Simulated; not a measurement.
FNa (SMILES [F][Na]), singlet, geometry from GFN2-xTB (such geometries of metal compounds can be far from the true shape).

The input:
Input:
```yaml
crystal:
  periodic: [false, false, false]
  atoms:
    - {symbol: Na, position_ang: [-0.00000000, -0.00000000, -0.78691227]}
    - {symbol: F, position_ang: [0.00000000, 0.00000000, 0.96178167]}
basis:
  gaussian:
    orbitals: def2-SVPD
hamiltonian:
  xc: pbe
```

Predict the total energy from the program with PBE/def2-SVPD.

-261.8284 Eh

What number of basis functions does PBE/def2-SVPD give?

41
